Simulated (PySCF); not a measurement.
PySCF input for Si(Me)(SH)3 (CH6S3Si), SMILES C[Si](S)(S)S, PBE/def2-TZVP. The structure is a stationary point at r2SCAN-D4/def2-SVP. The values are those of a single conformer.

```python
import numpy as np
from pyscf import gto, scf, dft, lo
from pyscf.data import radii
from pyscf.prop.polarizability import rks as pol

mol = gto.M(
    atom='''
    C    -2.13621706   -0.13271151   -0.04695879
    Si   -0.27350899   -0.02228000   -0.00629376
    S     0.42618077   -1.73069445   -1.10305291
    S     0.52488827    1.71876784   -0.98202379
    S     0.46213048    0.09861782    2.01686834
    H    -2.58298467    0.73688949    0.45949893
    H    -2.49191626   -0.14992994   -1.08948411
    H    -2.48910975   -1.04766925    0.45620614
    H     1.73306265   -1.48086302   -0.86194221
    H     0.19202240    2.56492431    0.02141097
    H    -0.32583853   -0.90222216    2.47550963
    ''',
    basis='def2-TZVP',
    charge=0,
    spin=0,
    max_memory=1600,
    verbose=4,
)
mf = dft.RKS(mol, xc='pbe').density_fit(auxbasis='def2-universal-jkfit')
mf.grids.level = 3
mf.conv_tol = 1e-10
mf.max_cycle = 100
mf.kernel()
mf.analyze()

# [left out here: the lines that compute and print the populations, bond orders and multipoles]
```

Log of the run:

```
[...]
MO #153 energy= 1.89799716159088   occ= 0
MO #154 energy= 1.92669064644298   occ= 0
MO #155 energy= 1.94997496504985   occ= 0
MO #156 energy= 1.96657726384882   occ= 0
MO #157 energy= 1.98621258329085   occ= 0
MO #158 energy= 2.00559601265297   occ= 0
MO #159 energy= 2.01695003253073   occ= 0
MO #160 energy= 2.08043831673835   occ= 0
MO #161 energy= 2.08402499008621   occ= 0
MO #162 energy= 2.0941563581923    occ= 0
MO #163 energy= 2.10878699172853   occ= 0
MO #164 energy= 2.15296270335205   occ= 0
MO #165 energy= 2.15961586067513   occ= 0
MO #166 energy= 2.17603165543394   occ= 0
MO #167 energy= 2.20430858131355   occ= 0
MO #168 energy= 2.21510408263649   occ= 0
MO #169 energy= 2.25744137090392   occ= 0
MO #170 energy= 2.27133234632176   occ= 0
MO #171 energy= 2.28080061285988   occ= 0
MO #172 energy= 2.28414476800902   occ= 0
MO #173 energy= 2.4149700095715    occ= 0
MO #174 energy= 2.4420739708509    occ= 0
MO #175 energy= 2.45845752848214   occ= 0
MO #176 energy= 2.50291452162158   occ= 0
MO #177 energy= 2.53447215454961   occ= 0
MO #178 energy= 2.54799541842943   occ= 0
MO #179 energy= 2.55074055059443   occ= 0
MO #180 energy= 2.58279343953059   occ= 0
MO #181 energy= 2.62082276926806   occ= 0
MO #182 energy= 2.65568543673707   occ= 0
MO #183 energy= 2.7691236304448    occ= 0
MO #184 energy= 2.82503649419375   occ= 0
MO #185 energy= 2.85820783382922   occ= 0
MO #186 energy= 2.86595410657194   occ= 0
MO #187 energy= 3.05475448531885   occ= 0
MO #188 energy= 3.06450724806052   occ= 0
MO #189 energy= 3.17403254257269   occ= 0
MO #190 energy= 3.22915555441394   occ= 0
MO #191 energy= 3.2300199194005    occ= 0
MO #192 energy= 3.24517471161307   occ= 0
MO #193 energy= 3.46667727862226   occ= 0
MO #194 energy= 3.50088841159761   occ= 0
MO #195 energy= 3.50320666571521   occ= 0
MO #196 energy= 4.12411586980183   occ= 0
MO #197 energy= 4.12841491083789   occ= 0
MO #198 energy= 4.26652835974126   occ= 0
MO #199 energy= 6.15095293394548   occ= 0
MO #200 energy= 6.16660097559741   occ= 0
MO #201 energy= 6.31264578159465   occ= 0
MO #202 energy= 8.69864265753503   occ= 0
MO #203 energy= 8.71508854792503   occ= 0
MO #204 energy= 8.73239487184696   occ= 0
MO #205 energy= 8.7758773716292    occ= 0
MO #206 energy= 8.79892937753642   occ= 0
MO #207 energy= 8.84357360709304   occ= 0
MO #208 energy= 8.87195492712625   occ= 0
MO #209 energy= 9.06073114572397   occ= 0
MO #210 energy= 9.08479487882905   occ= 0
MO #211 energy= 11.0887305679458   occ= 0
MO #212 energy= 18.5690019295757   occ= 0
MO #213 energy= 18.5899583531547   occ= 0
MO #214 energy= 18.6789125604893   occ= 0
MO #215 energy= 21.9154871341079   occ= 0
 ** Mulliken pop on meta-lowdin orthogonal AOs  **
 ** Mulliken pop  **
pop of  0 C 1s            1.99985
pop of  0 C 2s            1.09144
pop of  0 C 3s            0.00191
pop of  0 C 4s            0.00283
pop of  0 C 5s            0.00024
pop of  0 C 2px           1.20634
pop of  0 C 2py           1.14278
pop of  0 C 2pz           1.14600
pop of  0 C 3px           0.00217
pop of  0 C 3py           0.00246
pop of  0 C 3pz           0.00212
pop of  0 C 4px           0.00061
pop of  0 C 4py           0.00048
pop of  0 C 4pz           0.00040
pop of  0 C 3dxy          0.00034
pop of  0 C 3dyz          0.00106
pop of  0 C 3dz^2         0.00119
pop of  0 C 3dxz          0.00040
pop of  0 C 3dx2-y2       0.00140
pop of  0 C 4dxy          0.00066
pop of  0 C 4dyz          0.00014
pop of  0 C 4dz^2         0.00016
pop of  0 C 4dxz          0.00063
pop of  0 C 4dx2-y2       0.00011
pop of  0 C 4f-3          0.00006
pop of  0 C 4f-2          0.00007
pop of  0 C 4f-1          0.00001
pop of  0 C 4f+0          0.00070
pop of  0 C 4f+1          0.00045
pop of  0 C 4f+2          0.00034
pop of  0 C 4f+3          0.00077
pop of  1 Si 1s           1.99998
pop of  1 Si 2s           1.99960
pop of  1 Si 3s           1.03729
pop of  1 Si 4s           0.00462
pop of  1 Si 5s           0.00030
pop of  1 Si 2px          1.99981
pop of  1 Si 2py          1.99979
pop of  1 Si 2pz          1.99979
pop of  1 Si 3px          0.75317
pop of  1 Si 3py          0.68419
pop of  1 Si 3pz          0.69031
pop of  1 Si 4px          0.00721
pop of  1 Si 4py          0.00928
pop of  1 Si 4pz          0.01064
pop of  1 Si 5px          0.00112
pop of  1 Si 5py          0.00046
pop of  1 Si 5pz          0.00043
pop of  1 Si 6px          0.00014
pop of  1 Si 6py          0.00005
pop of  1 Si 6pz          0.00005
pop of  1 Si 3dxy         0.00967
pop of  1 Si 3dyz         0.01333
pop of  1 Si 3dz^2        0.01299
pop of  1 Si 3dxz         0.00922
pop of  1 Si 3dx2-y2      0.01127
pop of  1 Si 4dxy         0.00170
pop of  1 Si 4dyz         0.00259
pop of  1 Si 4dz^2        0.00236
pop of  1 Si 4dxz         0.00199
pop of  1 Si 4dx2-y2      0.00259
pop of  1 Si 4f-3         0.00069
pop of  1 Si 4f-2         0.00013
pop of  1 Si 4f-1         0.00076
pop of  1 Si 4f+0         0.00115
pop of  1 Si 4f+1         0.00085
pop of  1 Si 4f+2         0.00081
pop of  1 Si 4f+3         0.00112
pop of  2 S 1s            1.99999
pop of  2 S 2s            1.99961
pop of  2 S 3s            1.72555
pop of  2 S 4s            0.00262
pop of  2 S 5s            0.00023
pop of  2 S 2px           1.99981
pop of  2 S 2py           1.99984
pop of  2 S 2pz           1.99986
pop of  2 S 3px           1.16414
pop of  2 S 3py           1.59687
pop of  2 S 3pz           1.76001
pop of  2 S 4px           0.00938
pop of  2 S 4py           0.00237
pop of  2 S 4pz           0.00241
pop of  2 S 5px           0.00036
pop of  2 S 5py           0.00044
pop of  2 S 5pz           0.00035
pop of  2 S 6px           0.00021
pop of  2 S 6py           0.00020
pop of  2 S 6pz           0.00023
pop of  2 S 3dxy          0.00436
pop of  2 S 3dyz          0.00826
pop of  2 S 3dz^2         0.00570
pop of  2 S 3dxz          0.00260
pop of  2 S 3dx2-y2       0.00808
pop of  2 S 4dxy          0.00015
pop of  2 S 4dyz          0.00041
pop of  2 S 4dz^2         0.00051
pop of  2 S 4dxz          0.00011
pop of  2 S 4dx2-y2       0.00081
pop of  2 S 4f-3          0.00006
pop of  2 S 4f-2          0.00026
pop of  2 S 4f-1          0.00044
pop of  2 S 4f+0          0.00053
pop of  2 S 4f+1          0.00023
pop of  2 S 4f+2          0.00025
pop of  2 S 4f+3          0.00046
pop of  3 S 1s            1.99999
pop of  3 S 2s            1.99961
pop of  3 S 3s            1.73071
pop of  3 S 4s            0.00276
pop of  3 S 5s            0.00023
pop of  3 S 2px           1.99987
pop of  3 S 2py           1.99981
pop of  3 S 2pz           1.99984
pop of  3 S 3px           1.80474
pop of  3 S 3py           1.20834
pop of  3 S 3pz           1.49988
pop of  3 S 4px           0.00254
pop of  3 S 4py           0.00870
pop of  3 S 4pz           0.00350
pop of  3 S 5px           0.00032
pop of  3 S 5py           0.00040
pop of  3 S 5pz           0.00037
pop of  3 S 6px           0.00022
pop of  3 S 6py           0.00019
pop of  3 S 6pz           0.00022
pop of  3 S 3dxy          0.00369
pop of  3 S 3dyz          0.01033
pop of  3 S 3dz^2         0.00592
pop of  3 S 3dxz          0.00691
pop of  3 S 3dx2-y2       0.00342
pop of  3 S 4dxy          0.00027
pop of  3 S 4dyz          0.00075
pop of  3 S 4dz^2         0.00028
pop of  3 S 4dxz          0.00033
pop of  3 S 4dx2-y2       0.00035
pop of  3 S 4f-3          0.00028
pop of  3 S 4f-2          0.00018
pop of  3 S 4f-1          0.00016
pop of  3 S 4f+0          0.00019
pop of  3 S 4f+1          0.00025
pop of  3 S 4f+2          0.00056
pop of  3 S 4f+3          0.00054
pop of  4 S 1s            1.99999
pop of  4 S 2s            1.99961
pop of  4 S 3s            1.73321
pop of  4 S 4s            0.00285
pop of  4 S 5s            0.00023
pop of  4 S 2px           1.99985
pop of  4 S 2py           1.99984
pop of  4 S 2pz           1.99982
pop of  4 S 3px           1.65808
pop of  4 S 3py           1.53013
pop of  4 S 3pz           1.33084
pop of  4 S 4px           0.00309
pop of  4 S 4py           0.00506
pop of  4 S 4pz           0.00583
pop of  4 S 5px           0.00034
pop of  4 S 5py           0.00033
pop of  4 S 5pz           0.00056
pop of  4 S 6px           0.00021
pop of  4 S 6py           0.00022
pop of  4 S 6pz           0.00017
pop of  4 S 3dxy          0.00917
pop of  4 S 3dyz          0.00419
pop of  4 S 3dz^2         0.00704
pop of  4 S 3dxz          0.00611
pop of  4 S 3dx2-y2       0.00330
pop of  4 S 4dxy          0.00025
pop of  4 S 4dyz          0.00066
pop of  4 S 4dz^2         0.00022
pop of  4 S 4dxz          0.00064
pop of  4 S 4dx2-y2       0.00025
pop of  4 S 4f-3          0.00025
pop of  4 S 4f-2          0.00021
pop of  4 S 4f-1          0.00019
pop of  4 S 4f+0          0.00063
pop of  4 S 4f+1          0.00039
pop of  4 S 4f+2          0.00014
pop of  4 S 4f+3          0.00036
pop of  5 H 1s            0.84995
pop of  5 H 2s            0.00399
pop of  5 H 3s            0.00249
pop of  5 H 2px           0.00020
pop of  5 H 2py           0.00032
pop of  5 H 2pz           0.00013
pop of  6 H 1s            0.84776
pop of  6 H 2s            0.00397
pop of  6 H 3s            0.00253
pop of  6 H 2px           0.00018
pop of  6 H 2py           0.00002
pop of  6 H 2pz           0.00048
pop of  7 H 1s            0.85408
pop of  7 H 2s            0.00370
pop of  7 H 3s            0.00243
pop of  7 H 2px           0.00020
pop of  7 H 2py           0.00039
pop of  7 H 2pz           0.00013
pop of  8 H 1s            0.86225
pop of  8 H 2s            0.00826
pop of  8 H 3s            0.00160
pop of  8 H 2px           0.00344
pop of  8 H 2py           0.00074
pop of  8 H 2pz           0.00088
pop of  9 H 1s            0.87017
pop of  9 H 2s            0.00744
pop of  9 H 3s            0.00154
pop of  9 H 2px           0.00108
pop of  9 H 2py           0.00177
pop of  9 H 2pz           0.00239
pop of  10 H 1s           0.87334
pop of  10 H 2s           0.00739
pop of  10 H 3s           0.00150
pop of  10 H 2px          0.00180
pop of  10 H 2py          0.00244
pop of  10 H 2pz          0.00089
 [note: PySCF takes these on meta-Lowdin orbitals]
 ** Mulliken atomic charges  **
charge of    0C =     -0.60811
charge of    1Si =      0.72854
charge of    2S =     -0.29766
charge of    3S =     -0.29664
charge of    4S =     -0.30424
charge of    5H =      0.14292
charge of    6H =      0.14507
charge of    7H =      0.13907
charge of    8H =      0.12283
charge of    9H =      0.11559
charge of   10H =      0.11264
Dipole moment(X, Y, Z, Debye): -1.33625, -0.08256,  0.85081
Mulliken charges [-0.4283  0.3782 -0.2962 -0.2854 -0.2854  0.1421  0.1468  0.1366  0.172
  0.1627  0.1569] spin [0. 0. 0. 0. 0. 0. 0. 0. 0. 0. 0.]
lowdin charges [-0.4648 -0.5812  0.1591  0.1527  0.1412  0.1377  0.14    0.136   0.0633
  0.0588  0.0572] spin [0. 0. 0. 0. 0. 0. 0. 0. 0. 0. 0.]
meta_lowdin charges [-0.6081  0.7285 -0.2977 -0.2966 -0.3042  0.1429  0.1451  0.1391  0.1228
  0.1156  0.1126] spin [0. 0. 0. 0. 0. 0. 0. 0. 0. 0. 0.]
IAO charges [-0.7407  0.823  -0.311  -0.3075 -0.3128  0.1715  0.174   0.1674  0.1187
  0.1101  0.1071] spin [0. 0. 0. 0. 0. 0. 0. 0. 0. 0. 0.]
bond order C1-Si2: Mayer 0.976, Wiberg (Lowdin) 1.239
bond order Si2-S3: Mayer 1.167, Wiberg (Lowdin) 1.618
bond order Si2-S4: Mayer 1.168, Wiberg (Lowdin) 1.609
bond order Si2-S5: Mayer 1.157, Wiberg (Lowdin) 1.598
bond order C1-H6: Mayer 0.939, Wiberg (Lowdin) 0.892
bond order C1-H7: Mayer 0.935, Wiberg (Lowdin) 0.890
bond order C1-H8: Mayer 0.933, Wiberg (Lowdin) 0.892
bond order S3-H9: Mayer 0.936, Wiberg (Lowdin) 1.007
bond order S4-H10: Mayer 0.928, Wiberg (Lowdin) 1.005
bond order S5-H11: Mayer 0.933, Wiberg (Lowdin) 1.007
dipole / D [-1.3363 -0.0826  0.8508] traceless quadrupole (Buckingham) / D A [[ 3.8365 -0.8204 -2.8498]
 [-0.8204  0.3448 -0.8392]
 [-2.8498 -0.8392 -4.1813]]
ESP charges [-0.7009  0.3348 -0.2459 -0.2792 -0.3243  0.1775  0.2313  0.2236  0.1784
  0.2125  0.1921]
Isotropic polarizability 97.4706076466
Polarizability anisotropy 12.6233341403
 [note: both in bohr^3; PySCF forms this anisotropy from the diagonal elements alone, so it depends on the axes; the off-diagonal elements (xy 1.77, xz -1.48, yz 1.84) make the rotation-invariant anisotropy larger]
```

The run converged.

Cost: around 70 core-seconds (rough).
